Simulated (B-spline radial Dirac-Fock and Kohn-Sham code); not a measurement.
## How the binding energies of Ac²⁶⁺ add up

System: Ac²⁶⁺, configuration [Kr] 4d10 4f14 5s2 5p1; nuclear rms radius 5.6697 fm (A = 227).

Input file task.json (cfg lists n, l and occupation; rrms is the nuclear radius in fm):

```json
{"items": [{
  "Z": 89,
  "q": 26,
  "cfg": [[1, 0, 2], [2, 0, 2], [2, 1, 6], [3, 0, 2], [3, 1, 6], [3, 2, 10], [4, 0, 2], [4, 1, 6], [4, 2, 10], [4, 3, 14], [5, 0, 2], [5, 1, 1]],
  "A": 227,
  "rrms": 5.6697,
  "do": ["binding"]
}]}
```

Command: `python xray_run.py task.json out`

Method: Dirac-Fock energy differences between relaxed states, corrected for Breit and QED terms. Computed with an atomic code on a B-spline grid. Electron correlation is not included. Energies are counted from the vacuum level.

All terms are in eV, carry their sign (relaxation lowers the binding energy) and add up to the binding energy; ⟨r⟩ is the mean radius of the orbital in the initial state.

```csv
subshell,−ε (Koopmans),relaxation,Gaunt,retardation,self-energy,vacuum polarisation,binding energy,⟨r⟩ (bohr)
1s,108211.8,-87.06,-472.61,45.22,-298.79,71.18,107469.7,0.014
2s,20693.5,-47.20,-56.61,4.34,-47.78,10.90,20557.1,0.059
2p1/2,19930.5,-52.61,-95.76,9.41,-3.43,1.11,19789.2,0.048
2p3/2,16674.3,-47.33,-61.82,14.42,-4.30,-0.34,16574.9,0.058
3s,5734.9,-21.97,-11.34,0.89,-11.24,2.54,5693.8,0.154
3p1/2,5389.9,-23.39,-19.14,1.60,-1.09,0.28,5348.1,0.145
3p3/2,4636.4,-20.60,-12.01,2.95,-1.14,-0.10,4605.5,0.163
3d3/2,4089.7,-23.90,-8.81,0.90,0.72,-0.12,4058.5,0.141
3d5/2,3935.2,-22.96,-6.27,0.97,0.32,-0.11,3907.2,0.146
4s,1946.9,-5.39,-2.89,0.26,-2.98,0.68,1936.5,0.335
4p1/2,1790.9,-5.56,-4.75,0.42,-0.24,0.07,1780.8,0.335
4p3/2,1592.7,-4.38,-2.83,0.76,-0.26,-0.03,1585.9,0.368
4d3/2,1343.2,-4.65,-1.75,0.18,0.20,-0.04,1337.1,0.364
4d5/2,1305.7,-4.29,-1.14,0.21,0.11,-0.03,1300.6,0.374
4f5/2,979.1,-4.94,-0.30,-0.01,0.17,-0.03,974.0,0.362
4f7/2,969.6,-4.74,-0.02,0.00,0.14,-0.03,964.9,0.367
5s,860.5,-0.53,-0.90,0.09,-0.88,0.20,858.4,0.662
5p,764.4,-0.39,-1.04,0.20,-0.07,0.00,763.1,0.730
```

For the deepest level, K (1s), the Breit terms make up -0.398 % of the binding energy, QED -0.212 % and orbital relaxation -0.081 %.

Going to the tabulated ground configuration of the next ion removes an electron from O2,3 (5p), computed at 763.1 eV. NIST lists 820 ± 40 eV as the ionisation energy of this species (theoretical), +56.89 eV from the computed value. Where a p, d or f shell is open in either ion the computed value averages over both j values and all terms, while the table refers to the lowest levels; that difference holds spin-orbit splitting (largest in heavy or highly charged ions), term energies where several electrons share open shells, and correlation, and it can reach 10 % or more.
